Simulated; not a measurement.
C3H9O3Si, charge -1, singlet, at a GFN2-xTB geometry (a state made from the parent by changing its charge) (a gas-phase anion, which may not be bound at this level). Base run: R2SCAN/STO-3G run with an electronic-structure code.

The input:
Input:
```yaml
crystal:
  periodic: [false, false, false]
  atoms:
    - {symbol: C, position_ang: [2.31898945, -0.90137302, 0.32060988]}
    - {symbol: O, position_ang: [1.51693698, 0.20920580, 0.44622193]}
    - {symbol: Si, position_ang: [0.01065240, 0.18926801, -0.30009371]}
    - {symbol: C, position_ang: [-0.40560003, 2.05661471, -0.22009697]}
    - {symbol: O, position_ang: [-0.10668138, -0.51520032, -1.66591919]}
    - {symbol: O, position_ang: [-0.94104162, -0.49697981, 0.93385492]}
    - {symbol: C, position_ang: [-2.26497777, -0.73751790, 0.65520714]}
    - {symbol: H, position_ang: [1.98635716, -1.71383252, 0.98176585]}
    - {symbol: H, position_ang: [2.30383071, -1.28254932, -0.70646540]}
    - {symbol: H, position_ang: [3.34988408, -0.63293140, 0.58827240]}
    - {symbol: H, position_ang: [-1.46303912, 2.19486704, -0.43791810]}
    - {symbol: H, position_ang: [0.15301847, 2.61444491, -0.96550509]}
    - {symbol: H, position_ang: [-0.20419537, 2.49973123, 0.75055198]}
    - {symbol: H, position_ang: [-2.69515271, -1.36139720, 1.44976342]}
    - {symbol: H, position_ang: [-2.84108961, 0.19940649, 0.59997268]}
    - {symbol: H, position_ang: [-2.38292874, -1.25003942, -0.30670752]}
basis:
  gaussian:
    orbitals: STO-3G
hamiltonian:
  xc: r2scan
total_charge: -1
```

Each row names what was changed in the base input (with any setting that the change needs).

| change | ΔE vs base (mEh) |
|---|---|
| base | 0.000 |
| final_grid = 10, 20, 41 | 0.018 |
| point_charge = charge:1.0 position_ang:4.1784, 0.9627, -4.7465 | -85.978 |
| final_grid = 4, 8, 17 | -7.011 |
| final_grid = 6, 12, 29 | ? |
| final_grid = 14, 28, 59 | -0.034 |
| nuclear_model = gaussian | 0.144 |
| lower_state_search = full | 0.000 |
| fitting.mean_field = cc-pVTZ-JKFIT | ? |
| accuracy = high | 0.001 |
| point_charge = charge:0.5 position_ang:-3.6646, -5.3894, 0.8389 | -39.894 |

Problem. Some entries are withheld; supply them.

Solution. 
- final_grid = 6, 12, 29, ΔE vs base (mEh): -0.967
- fitting.mean_field = cc-pVTZ-JKFIT, ΔE vs base (mEh): -0.615

A gas-phase anion may not be bound at this level; its values then depend on the basis.
